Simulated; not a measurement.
Consider the formal exchange of groups at a Ge–C bond: `[NH2][AlH][CH2][GeH3]` + `FCBr` → `F[CH2][GeH3]` + `[NH2][AlH][CH2]Br`.

Isolated molecules relaxed with PBE0-D4/def2-TZVP; ΔE leaves out vibrations. CCSD(T)/CBS is the MP2 limit (def2-TZVPP, def2-QZVPP) plus CCSD(T) − MP2 in def2-TZVPP, frozen cores. Functionals use def2-TZVPP. For Br, Ge outer-core shells are correlated without core-valence functions, which leaves a few kJ/mol of doubt a bond. Scalar relativity is left out up to krypton. One conformer a species, not always the lowest. Close contacts that the SMILES don't draw, and that count in the energies: Br···Al 2.84 Å in `[NH2][AlH][CH2]Br`.

`[NH2][AlH][CH2][GeH3]`:

```xyz
12

N     0.861    0.856    1.847
Al   -0.672    0.136    1.338
C    -1.052    0.032   -0.570
Ge    0.429   -0.664   -1.636
H     1.571    1.210    1.227
H     1.154    0.961    2.805
H    -1.641   -0.398    2.473
H    -1.279    1.032   -0.956
H    -1.934   -0.588   -0.756
H     1.663    0.247   -1.482
H     0.821   -2.076   -1.155
H     0.079   -0.746   -3.135
```

`FCBr`:

Z-matrix (Å, degrees):
```
C
F 1 1.352
Br 1 1.935 2 110.7
H 1 1.088 2 109.8 3 117.8
H 1 1.088 2 109.8 3 -117.8
```

`F[CH2][GeH3]`:

```xyz
8

F    -0.194    1.955   -0.040
C     0.200    0.769   -0.640
Ge   -0.165   -0.758    0.558
H     1.268    0.837   -0.866
H    -0.348    0.662   -1.581
H    -1.668   -0.832    0.857
H     0.286   -2.046   -0.153
H     0.621   -0.587    1.866
```

`[NH2][AlH][CH2]Br`:

Z-matrix (Å, degrees):
```
Al
C 1 1.957
Br 1 2.837 2 44.5
N 1 1.766 2 118.5 3 100.6
H 1 1.578 2 121.2 3 -80.7
H 2 1.088 1 119.9 3 -109.1
H 2 1.087 1 120.0 3 108.9
H 4 1.007 1 125.6 2 -1.2
H 4 1.007 1 124.0 2 -173.7
```

```csv
level,ΔE (eV)
r2SCAN-D4,0.29
MP2/def2-QZVPP,0.33
HF/CBS(def2),0.25
MP2/CBS(def2),0.33
```

Question: What does CCSD(T)/CBS give? (Estimate.)

Answer: The calculation gave: +0.30 eV. The listed levels differ from it by -0.01, 0.03, -0.05, 0.03 eV.

Largest T1 diagnostic among the species: 0.011.

In def2-TZVPP, CCSD(T) changes the Hartree–Fock value by +0.04 eV (the triples alone add +0.01 eV) and MP2 changes it by +0.08 eV.

CCSD(T)/CBS has its own doubt, a few kJ/mol and more with outer-core shells, so smaller differences from it don't rank the levels.

Wall times of runs on species here (5 to 12 atoms): PBE0-D4/def2-TZVPP single point (4 runs), 0.85 to 3.5 s each; r2SCAN-D4/def2-TZVPP single point (4 runs), 1.4 to 5.5 s each; MP2/def2-QZVPP single point (4 runs), 5.5 to 26 s each; PBE0-D4/def2-TZVP relaxation (4 runs), 6.5 s to 2 min each; CCSD(T)/def2-TZVPP single point (4 runs), 4.7 s to 3.4 min each; PBE0-D4/def2-TZVP vibrational analysis (3 runs), 14 to 85 s each. They ran on 2 to 4 threads of Arm Neoverse V1 or Arm Neoverse V2 (where recorded). Some hosts were shared, and the program was a development build.
